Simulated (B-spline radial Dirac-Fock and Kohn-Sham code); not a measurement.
## Electron momentum distribution of Lr⁸⁰⁺: Compton profiles

System: the Lr⁸⁰⁺ ion, configuration [Ar] 3d5.

Input of the calculation (task.json; shells as n, l, electrons):

```json
{"items": [{
  "Z": 103,
  "q": 80,
  "cfg": [[1, 0, 2], [2, 0, 2], [2, 1, 6], [3, 0, 2], [3, 1, 6], [3, 2, 5]],
  "A": 266,
  "rrms": 5.9465,
  "do": ["scatter"],
  "s": [0.0, 0.05, 0.1, 0.15, 0.2, 0.25, 0.3, 0.35, 0.4, 0.45, 0.5, 0.6, 0.7, 0.8, 0.9, 1.0, 1.1, 1.2, 1.4, 1.6, 1.8, 2.0, 2.5, 3.0, 3.5, 4.0, 5.0, 6.0],
  "pz": [0, 0.1, 0.2, 0.3, 0.4, 0.5, 0.6, 0.8, 1.0, 1.2, 1.4, 1.6, 1.8, 2.0, 2.5, 3.0, 4.0, 5.0, 7.0, 10.0, 15.0, 20.0, 30.0, 40.0, 60.0, 100.0],
  "hv_scatter": [2000, 5000, 8047.8, 10000, 30000, 100000, 200000, 1000000]
}]}
```

Command: `python xray_run.py task.json out`

These are calculated numbers from a B-spline atomic structure program; the model is the impulse approximation on relativistic Hartree-Fock (Dirac-Fock) wave functions, averaged over the configuration. pz is in atomic units of momentum; subshell profiles are per electron, for a selection of subshells; open shells are spread over both j values by their weights.

```
 pz   J total   J 2s1/2   J 3p3/2   J 3d5/2
  0    0.5007    0.0222    0.0307    0.0204
  1    0.4996    0.0221    0.0307    0.0204
1.2    0.4991    0.0221    0.0307    0.0204
1.4    0.4985    0.0221    0.0307    0.0204
1.6    0.4979    0.0220    0.0307    0.0204
1.8    0.4971    0.0220    0.0307    0.0204
  2    0.4963    0.0220    0.0307    0.0204
2.5    0.4938    0.0219    0.0306    0.0204
  3    0.4908    0.0217    0.0306    0.0204
  4    0.4830    0.0214    0.0304    0.0204
  5    0.4730    0.0210    0.0300    0.0204
  7    0.4465    0.0200    0.0284    0.0204
 10    0.3933    0.0180    0.0238    0.0199
 15    0.2910    0.0140    0.0131    0.0174
 20    0.2049   0.00997   0.00532    0.0129
 30    0.1074   0.00407   0.00159   0.00486
 40   0.06162   0.00144   0.00148   0.00148
 60   0.02362  0.000521  0.000603  0.000141
100  0.006298  0.000401  5.84e-05  3.28e-06
```

J(0) = 0.5007. The 3p3/2 subshell gives the largest part, 25 %.

Mean momentum ⟨p⟩ by subshell (a.u.): 1s1/2 142, 2s1/2 50.4, 2p1/2 64.5, 2p3/2 47.6, 3s1/2 25.5, 3p1/2 30.0, 3p3/2 25.2, 3d3/2 29.9, 3d5/2 28.6.
